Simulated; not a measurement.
Abridged output of a molecular run:

```
Functional definition: HF
1401 factors; integrals over basis functions are off by at most 1.1e-3 eV
mean field evaluation 1: about -79656.4597 eV, gradient 2.0e1 eV
mean field evaluation 2: about -79656.6583 eV, gradient 2.0e1 eV
mean field evaluation 4: about -79658.4160 eV, gradient 3.1e0 eV
mean field evaluation 8: about -79658.4454 eV, gradient 1.6e-1 eV
mean field -79658.44555657 eV, -2927.3938797703 hartree, gradient 2.0e-6 eV, S^2 0.000000; 0 other end points of the search recorded, 0 dependent functions left out
16 core orbitals not correlated: weight in the atoms' cores, before any rotation towards them, 1.000 or more for the frozen orbitals, at most 0.000 for the correlated occupied ones
reference -79658.44555657 eV, -2927.3938797703 hartree; 17, 17 occupied and 203, 203 virtual orbitals, 1401 factors
second order -18.34280316 eV of doubles, -0.00000000 eV of singles
cycle   1  -19.13297252 eV  change   -7.9e-1 eV  update   9.2e-2
cycle   2  -19.67771260 eV  change   -5.4e-1 eV  update   2.8e-2
cycle   3  -19.74065120 eV  change   -6.3e-2 eV  update   1.2e-2
cycle   4  -19.73201133 eV  change    8.6e-3 eV  update   3.5e-3
cycle   5  -19.73252525 eV  change   -5.1e-4 eV  update   1.4e-3
cycle   6  -19.73233463 eV  change    1.9e-4 eV  update   5.1e-4
cycle   7  -19.73215234 eV  change    1.8e-4 eV  update   2.1e-4
cycle   8  -19.73217884 eV  change   -2.6e-5 eV  update   8.1e-5
cycle   9  -19.73220857 eV  change   -3.0e-5 eV  update   3.1e-5
perturbative correction -0.71286211 eV, -0.0261971993 hartree
Total energy: -79678.89062725 eV, -2928.1452222595 hartree
```

Its atoms:

Z-matrix (Å, degrees):
```
Si
C 1 1.884
B 1 2.011 2 113.4
H 1 1.490 2 108.5 3 121.2
H 1 1.490 2 108.5 3 -121.4
Br 2 1.946 1 110.8 3 -179.9
H 2 1.090 1 112.2 3 61.3
H 2 1.090 1 112.2 3 -61.1
H 3 1.196 1 123.7 2 0.6
H 3 1.196 1 119.1 2 -179.5
```

**Question.** Which basis set was used?
A. def2-TZVPP
B. def2-SVP
C. cc-pV(D+d)Z
D. def2-TZVPPD

**Answer.** A. It gives 236 functions.

**Question.** Write the keys of the input that set method, charge and spin (a neutral closed shell needs none for the last two).

**Answer.** 
```yaml
correlation: {method: ccsd_t}
```

Wall time of a run on this molecule (10 atoms): CCSD(T)/def2-TZVPP single point, 2.3 min. It ran on 4 threads of Arm Neoverse V2. The host was shared, and the program was a development build.
